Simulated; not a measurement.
Mean radius of the outermost occupied orbital (bohr) across the periodic table, neutral atoms in their NIST ground configurations, period by period with the f blocks last; some elements are not shown. Calculated with a radial shooting solver on a logarithmic mesh with Libxc functionals: scalar-relativistic Kohn-Sham, PBEsol, spin-polarised, spherical densities, finite nucleus; open shells are filled with parallel spins first (spin-orbit coupling, left out, can overturn this in heavy ions); Fermi nuclear charge, rms radius of each element as measured or else 0.836 A^(1/3) + 0.57 fm.

He 0.951(1s)
Li 3.81(2s)  Be 2.61(2s)  B 2.25(2p)  C 1.74(2p)  N 1.43(2p)  O 1.34(2p)  F 1.13(2p)  Ne 0.981(2p)
Mg 3.15(3s)  Al 3.39(3p)  Si 2.74(3p)  P 2.33(3p)  S 2.12(3p)  Cl 1.86(3p)  Ar 1.66(3p)
K 4.91(4s)  Ca 4.01(4s)  Sc 3.77(4s)  Ti 3.61(4s)  V 3.48(4s)  Cr 3.30(4s)  Mn 3.28(4s)  Fe 3.10(4s)  Co 2.96(4s)  Ni 2.84(4s)  Cu 2.89(4s)  Zn 2.64(4s)  Ga 3.35(4p)  Ge 2.84(4p)  As 2.51(4p)  Se 2.33(4p)  Br 2.11(4p)  Kr 1.94(4p)
Rb 5.14(5s)  Sr 4.32(5s)  Zr 3.82(5s)  Nb 3.58(5s)  Mo 3.44(5s)  Tc 3.51(5s)  Ru 3.27(5s)  Rh 3.21(5s)  Pd 1.59(4d)  Ag 3.11(5s)  Cd 2.88(5s)  In 3.66(5p)  Sn 3.19(5p)  Sb 2.87(5p)  Te 2.69(5p)  I 2.48(5p)  Xe 2.31(5p)
Cs 5.57(6s)  Ba 4.77(6s)  Lu 3.67(6s)  Hf 3.52(6s)  Ta 3.42(6s)  W 3.33(6s)  Re 3.25(6s)  Os 3.09(6s)  Ir 2.96(6s)  Pt 2.88(6s)  Au 2.84(6s)  Hg 2.68(6s)  Tl 3.76(6p)  Pb 3.31(6p)  Bi 3.00(6p)  Po 2.84(6p)  At 2.64(6p)  Rn 2.47(6p)
Fr 5.39(7s)  Ra 4.71(7s)  Lr 5.10(7p)  Rf 3.33(7s)  Db 3.20(7s)  Sg 3.10(7s)  Bh 3.00(7s)  Hs 2.86(7s)
La 4.46(6s)  Ce 4.40(6s)  Pr 4.54(6s)  Nd 4.49(6s)  Pm 4.44(6s)  Sm 4.40(6s)  Eu 4.35(6s)  Gd 4.11(6s)  Tb 4.19(6s)  Dy 4.13(6s)  Ho 4.07(6s)  Er 4.01(6s)  Tm 3.96(6s)  Yb 3.91(6s)
Ac 4.37(7s)  Th 4.14(7s)  Pa 4.21(7s)  U 4.16(7s)  Np 4.11(7s)  Pu 4.24(7s)  Am 4.20(7s)  Cm 3.96(7s)  Bk 4.04(7s)  Cf 3.97(7s)  Es 3.91(7s)  Fm 3.86(7s)  Md 3.80(7s)  No 3.75(7s)

Cost: 105 timed runs behind this took 0.08 to 5.3 s of wall time each (median 0.29 s), on one thread (processor not recorded).
